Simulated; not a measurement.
`OC(F)[SiH3]` + `C[SiH](N)S` → `C[SiH](S)N[SiH3]` + `OCF`  (ligand exchange at the Si–C bond)

Gas-phase electronic energies from the program, PBE0-D4/def2-TZVP geometries. CBS: MP2 limit from def2 TZ/QZ plus the TZ coupled-cluster correction, frozen cores. Functionals use def2-TZVPP. One conformer a species, not always the lowest.

```
             level  ΔE (eV)
            PBE-D4    -0.81
           PBE0-D4    -0.89
           ωB97M-V    -0.89
SCS-MP2/def2-TZVPP    -0.99
CCSD(T)/def2-TZVPP    -0.95
     HF/def2-QZVPP    -1.01
     MP2/CBS(def2)    -0.97
    CCSD/CBS(def2)    -0.93
```

Task: What does CCSD(T)/CBS give? (Best estimate.)

Result: The calculation gave: -0.93 eV. The listed levels differ from it by 0.12, 0.04, 0.04, -0.06, -0.02, -0.08, -0.04, 0.00 eV.

Largest T1 diagnostic among the species: 0.012.

The D4 term adds −0.07 eV with B3LYP and −0.04 eV with PBE0; it sums over pairs of atoms, weighted by their polarisabilities, and B3LYP, whose exchange is more repulsive, gets the larger term. From PBE to PBE0 (25 % exact exchange), in def2-TZVPP and without D4, ΔE moves by −0.07 eV.

B3LYP here is the variant with VWN-RPA as its local correlation; programs differ in this.

CCSD(T)/CBS has its own doubt, a few kJ/mol and more with outer-core shells, so smaller differences from it don't rank the levels.

Wall times of runs on species here (6 to 14 atoms): PBE-D4/def2-TZVPP single point (4 runs), 0.85 to 3 s each on 2 to 4 threads, plus one NVIDIA H100 GPU for one of the runs; PBE0-D4/def2-TZVP vibrational analysis (2 runs), 24 s to 2.2 min each on 2 threads. They ran on various AMD EPYC and Arm Neoverse processors (where recorded). Some hosts and some GPUs were shared, so the times are rough. The program was a development build.
